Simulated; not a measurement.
A set of 12 reactions (group exchange), with CCSD(T)/CBS values in kJ/mol:

```csv
reaction,ΔE
`OBSCO` + `C#CC(=O)[SiH3]` → `O=C([SiH3])BO` + `C#CSCO`,94.8
`OB[SiH3]` + `C=C(C)[SiH3]` → `C=C([SiH3])C[SiH3]` + `BO`,-18.1
`OB1CN1` + BH₃ → `BB1CN1` + H₂O,88.5
`CC[SiH](C)F` + `C#[C][GeH2][CH3]` → `[CH3][GeH2][C]#C[SiH](C)F` + `CC`,-47.3
`NC[SiH2][SiH2]Cl` + `CCO` → `[SiH3][SiH2]Cl` + `CCOCN`,25.8
`Cl[SiH2][SbH2]` + `CCl` → `ClC[SiH2][SbH2]` + HCl,98.3
`CO[SiH](Cl)Cl` + `CC` → `CC[SiH](Cl)OC` + HCl,102.3
`B/C=C/CO` + `[CH3][GeH2][CH3]` → `B[CH2][GeH2][CH3]` + `C=CCO`,1.4
`N=C(N)BF` + `CCN` → `NBF` + `CCC(=N)N`,-176.8
`F[B](F)[SnH3]` + `C[SiH3]` → `FB(F)C[SiH3]` + `[SnH4]`,-29.5
`FC1([SiH3])C[SiH2]1` + `O[SiH](O)[SiH3]` → `O[SiH](O)[SiH2][SiH3]` + `FC1C[SiH2]1`,-10.0
`CBBN` + `O[SiH3]` → `CB[SiH2]O` + `BN`,-2.3
```

Program: an electronic-structure code. Geometries: PBE0-D4/def2-TZVP. ΔE: electronic, gas phase. CCSD(T)/CBS adds triple-zeta CCSD(T) − MP2 to the extrapolated MP2 energy (def2 sets, frozen cores). This one scheme is used for every species. Functionals use def2-TZVPP. B3LYP here is the variant with VWN-RPA as its local correlation; programs differ in this. def2 core potentials past Kr. For Ge, Sb, Sn outer-core shells are correlated without core-valence functions, which leaves a few kJ/mol of doubt a bond. Scalar relativity is left out up to krypton. One conformer a species, not always the lowest.

Problem. Give the mean, mean absolute and largest difference (level minus CCSD(T)/CBS, kJ/mol) for: r2SCAN-D4, B2PLYP, PBE, r2SCAN, PBE0, B3LYP, HF/def2-TZVPP, MP2/def2-TZVPP, SCS-MP2/def2-TZVPP, CCSD(T)/def2-TZVPP, MP2/def2-QZVPP, SCS-MP2/def2-QZVPP, HF/CBS(def2), MP2/CBS(def2). (Best estimate.)

Solution. The calculation gave: 
```csv
level,mean,mean absolute,largest
r2SCAN-D4,-0.2,3.9,-5.9
B2PLYP,1.5,3.9,8.0
PBE,0.0,5.7,15.4
r2SCAN,0.2,4.3,6.9
PBE0,0.1,4.1,-12.5
B3LYP,2.2,5.6,10.4
HF/def2-TZVPP,4.3,11.2,28.3
MP2/def2-TZVPP,-0.1,3.6,8.6
SCS-MP2/def2-TZVPP,0.8,4.2,12.5
CCSD(T)/def2-TZVPP,-0.8,2.3,5.6
MP2/def2-QZVPP,0.4,3.6,-8.8
SCS-MP2/def2-QZVPP,1.3,3.8,9.5
HF/CBS(def2),4.5,11.2,28.1
MP2/CBS(def2),0.7,3.6,-9.1
```

The largest T1 diagnostic in the set is 0.016, for `O=C([SiH3])BO` (customary mark 0.02).

CCSD(T)/CBS is a level of theory with its own doubt, and the functionals carry their triple-zeta basis error, so these figures describe this set and don't rank the functionals.

Wall times of runs on species here (2 to 16 atoms): PBE0-D4/def2-TZVPP single point (46 runs), 0.2 to 38 s each on 2 to 4 threads, plus one NVIDIA H100 GPU for 2 of the runs; MP2/def2-QZVPP single point (34 runs), 4.3 to 46 s each on 2 to 4 threads, plus one NVIDIA H100 GPU for 2 of the runs; CCSD(T)/def2-QZVPP single point (11 runs), 0.95 s to 4.8 min each on 2 threads, plus one NVIDIA H100 GPU for 3 of the runs; PBE0-D4/def2-TZVP vibrational analysis (37 runs), 0.8 s to 5.2 min each on 2 to 4 threads, plus one NVIDIA H100 GPU for 2 of the runs. They ran on various AMD EPYC, Arm Neoverse and Intel Xeon processors (where recorded). Some hosts and some GPUs were shared, and the program was a development build.
